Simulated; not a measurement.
Single points on In(NH3)Me3 (C₃H₁₂InN).

```yaml
crystal:
  periodic: [false, false, false]
  atoms:
    - {symbol: C, position_ang: [2.085161, -0.058381, -0.914992]}
    - {symbol: C, position_ang: [-1.129847, 1.880137, -0.617378]}
    - {symbol: C, position_ang: [-1.181939, -1.884886, -0.483783]}
    - {symbol: In, position_ang: [-0.050440, -0.013943, -0.446834]}
    - {symbol: N, position_ang: [0.220707, 0.061980, 1.965793]}
    - {symbol: H, position_ang: [-0.676044, 0.168925, 2.438281]}
    - {symbol: H, position_ang: [0.811426, 0.841731, 2.251955]}
    - {symbol: H, position_ang: [0.651066, -0.792219, 2.317904]}
    - {symbol: H, position_ang: [2.238549, -0.109461, -2.004727]}
    - {symbol: H, position_ang: [2.579231, -0.938286, -0.473047]}
    - {symbol: H, position_ang: [2.598370, 0.847122, -0.553956]}
    - {symbol: H, position_ang: [-1.362622, 2.095728, -1.672373]}
    - {symbol: H, position_ang: [-0.531932, 2.722858, -0.235254]}
    - {symbol: H, position_ang: [-2.085218, 1.854276, -0.069480]}
    - {symbol: H, position_ang: [-2.122871, -1.800527, 0.082959]}
    - {symbol: H, position_ang: [-0.597737, -2.720423, -0.066294]}
    - {symbol: H, position_ang: [-1.445868, -2.154629, -1.518765]}
basis:
  gaussian: {orbitals: def2-TZVP, initial_orbitals: start.molden}
correlation: {method: mp2}
scf: {omitted_lower_state_checks: [starts]}
output: {orbitals: {seedname: orbitals}}
```

The file start.molden holds the orbitals of an earlier run on this structure, at another level or in another basis.

```sh
$ dft run in.yaml --threads 4 --pin off --events-out ev --progress --plain --max-ram 4787MiB
```

Output, abridged:

```
Functional definition: HF
1870 factors; integrals over basis functions are off by at most 1.2e-3 eV
mean field evaluation 1: about -9912.5085 eV, gradient 2.4e1 eV
mean field evaluation 2: about -9913.2963 eV, gradient 7.5e-1 eV
mean field evaluation 4: about -9913.3831 eV, gradient 3.7e-3 eV
mean field evaluation 8: about -9913.3831 eV, gradient 1.3e-6 eV
mean field -9913.38314424 eV, -364.3101110182 hartree, gradient 1.2e-6 eV, S^2 0.000000; 0 other end points of the search recorded, 0 dependent functions left out
8 core orbitals not correlated: weight in the atoms' cores, before any rotation towards them, 1.000 or more for the frozen orbitals, at most 0.000 for the correlated occupied ones
reference -9913.38314424 eV, -364.3101110182 hartree; 21, 21 occupied and 217, 217 virtual orbitals, 1870 factors
second order -28.62933638 eV of doubles, -0.00000000 eV of singles
Total energy: -9942.01248061 eV, -365.3622197244 hartree
Checks for a lower state left out: starts
```

Hardware: 4 threads of Arm Neoverse V2 on a shared host. Wall time 3.8 s, peak host memory 0.68 GiB.

The first input with `hamiltonian: {xc: pbe, dispersion: d4}`, `output: {forces: true, orbitals: {seedname: orbitals}}` and without the key `correlation` (abridged; 3.1 s):

```
Functional definition: PBE
mean field -9966.13041603 eV, -366.2485375033 hartree, gradient 5.9e-6 eV, S^2 0.000000
Total energy: -9966.44073071 eV, -366.2599413574 hartree
Atom 0 force     0.176272    -0.004108    -0.046906 eV/Å
Atom 1 force    -0.090559     0.157116    -0.022188 eV/Å
Atom 2 force    -0.094785    -0.155356    -0.011421 eV/Å
Atom 3 force    -0.011333    -0.003455    -0.101534 eV/Å
Atom 4 force     0.004511     0.002079     0.038142 eV/Å
Atom 5 force    -0.126718     0.014901     0.045351 eV/Å
Atom 6 force     0.079847     0.107410     0.019163 eV/Å
Atom 7 force     0.057310    -0.119130     0.028970 eV/Å
Atom 8 force    -0.014671     0.002592     0.053913 eV/Å
Atom 9 force    -0.033265     0.039683    -0.015578 eV/Å
Atom 10 force    -0.033869    -0.040520    -0.011915 eV/Å
Atom 11 force     0.014644    -0.016979     0.051396 eV/Å
Atom 12 force    -0.021087    -0.047596    -0.014522 eV/Å
Atom 13 force     0.048915    -0.008821    -0.021621 eV/Å
Atom 14 force     0.048315     0.005803    -0.023676 eV/Å
Atom 15 force    -0.020089     0.047050    -0.017101 eV/Å
Atom 16 force     0.016561     0.019330     0.049524 eV/Å
Dipole moment:     0.098097     0.027359     0.873878 e Å
Checks for a lower state left out: starts
```

The first input with `hamiltonian: {xc: pbe0, dispersion: d4}` and without the key `correlation` (abridged; 3.8 s):

```
Functional definition: PBE0
mean field -9966.98176530 eV, -366.2798240119 hartree, gradient 1.6e-5 eV, S^2 0.000000
Total energy: -9967.25026577 eV, -366.2896912222 hartree
Checks for a lower state left out: starts
```

The first input with `hamiltonian: {xc: r2scan, dispersion: d4}` and without the key `correlation` (abridged; 4.7 s):

```
Functional definition: r2SCAN
mean field -9971.87790145 eV, -366.4597536966 hartree, gradient 1.5e-5 eV, S^2 0.000000
Total energy: -9971.96312647 eV, -366.4628856583 hartree
Checks for a lower state left out: starts
```

Geometry: PBE0-D4/def2-SVP.

In the def2 sets In takes a core potential; there is no spin–orbit coupling. Correlated methods freeze 8 core orbitals; core or outer-core shells of In are correlated, in sets that lack core-valence functions.
